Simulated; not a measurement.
Q: Charge is removed step by step from the 3p (averaged over the sub-levels emptied) level of neutral flerovium, starting from [Rn] 5f14 6d10 7s2 7p2. Method: Dirac Kohn-Sham, LDA (Slater exchange, Perdew-Wang correlation), spin-unpolarised, spherical densities, finite nucleus; open shells are shared between the two j in proportion to 2j + 1; Fermi nuclear charge, rms radius 6.1 fm (estimated from 0.836 A^(1/3) + 0.57 fm); computed with a radial shooting solver on a logarithmic mesh with Libxc functionals. At the starting occupation the eigenvalue is -8648.3 eV. Estimate the energy to remove one whole electron from this level, the eigenvalue at the end, and how far E(n) bends from a straight line.

A: Delta-SCF 8710.0 eV; final eigenvalue -8772.2 eV; the deviation from the straight line is -15.497 eV at 0.5 electron removed, the largest on the grid computed. Slater's transition state (half an electron removed) gives 8709.9 eV. Integrating minus the eigenvalue over the occupation (Janak's theorem) gives 8710.0 eV. The mean slope of the eigenvalue, de/dn, is 124 eV per electron.

Run times: 5 timed runs behind this took 0.18 to 0.2 s of wall time each (median 0.19 s), on one thread (processor not recorded).
